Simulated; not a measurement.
Reaction (formal exchange of groups at a Ge–Si bond): `O[SiH]([GeH3])[CH2][GaH2]` + `BC` → `C[BH][GeH3]` + `O[SiH2][CH2][GaH2]`

Calculated with an electronic-structure code (gas phase, PBE0-D4/def2-TZVP geometries, no zero-point term in ΔE). CCSD(T)/CBS is the MP2 limit (def2-TZVPP, def2-QZVPP) plus CCSD(T) − MP2 in def2-TZVPP, frozen cores. This one scheme is used for every species. DFT in def2-TZVPP. For Ga, Ge outer-core shells are correlated without core-valence functions, which leaves a few kJ/mol of doubt a bond. Scalar relativity is left out up to krypton. Each species was taken in one conformer, which may not be the lowest. Close contacts that the SMILES don't draw, and that count in the energies: Ga···O 2.24 Å in `O[SiH]([GeH3])[CH2][GaH2]`; Ga···O 2.24 Å in `O[SiH2][CH2][GaH2]`.

(1) Is it downhill or uphill in electronic energy at CCSD(T)/CBS, and by how much? (An estimate is asked.)

(2) What do these levels give: PBE-D4, r2SCAN-D4, r2SCAN0-D4, B2PLYP, BLYP, r2SCAN0, BHLYP, HF/def2-SVP, HF/def2-TZVPP, MP2/def2-QZVPP, SCS-MP2/def2-QZVPP, HF/CBS(def2)? (Best estimate.)

Largest T1 diagnostic among the species: 0.013.

## Answers

(1) The calculation gave: Uphill: ΔE = +4.3 kcal/mol.

(2) Computed: PBE-D4 5.2, r2SCAN-D4 4.6, r2SCAN0-D4 4.7, B2PLYP 4.2, BLYP 3.9, r2SCAN0 4.4, BHLYP 3.9, HF/def2-SVP 3.2, HF/def2-TZVPP 3.4, MP2/def2-QZVPP 4.6, SCS-MP2/def2-QZVPP 4.2, HF/CBS(def2) 3.5 kcal/mol.

At CCSD(T), def2-SVP lies −0.7 kcal/mol from the extrapolated value and def2-TZVPP −0.3 kcal/mol. The D4 term adds +1.3 kcal/mol with B3LYP and +0.8 kcal/mol with PBE0; it sums over pairs of atoms, weighted by their polarisabilities, and B3LYP, whose exchange is more repulsive, gets the larger term. Leaving LDA and LC-ωPBE aside and taking each functional with its dispersion term where it has one, the values, not all of them listed here, spread over 1.5 kcal/mol, from B97M-V to BLYP-D4.

B3LYP here is the variant with VWN-RPA as its local correlation; programs differ in this.

Wall times of runs on species here (7 to 14 atoms): BLYP-D4/def2-TZVPP single point (4 runs), 2.4 to 9.5 s each on 2 threads, plus one NVIDIA H100 GPU for one of the runs; CCSD(T)/def2-QZVPP single point, 6.5 s on one NVIDIA H100 GPU, with 2 threads; B97M-V/def2-TZVPP single point (4 runs), 3.1 to 14 s each on 2 threads, plus one NVIDIA H100 GPU for one of the runs; PBE0-D4/def2-TZVP vibrational analysis (4 runs), 38 s to 2.7 min each on 2 threads, plus one NVIDIA H100 GPU for 2 of the runs. The processor was AMD EPYC 7R13 (where recorded). Some hosts and some GPUs were shared, and the program was a development build.
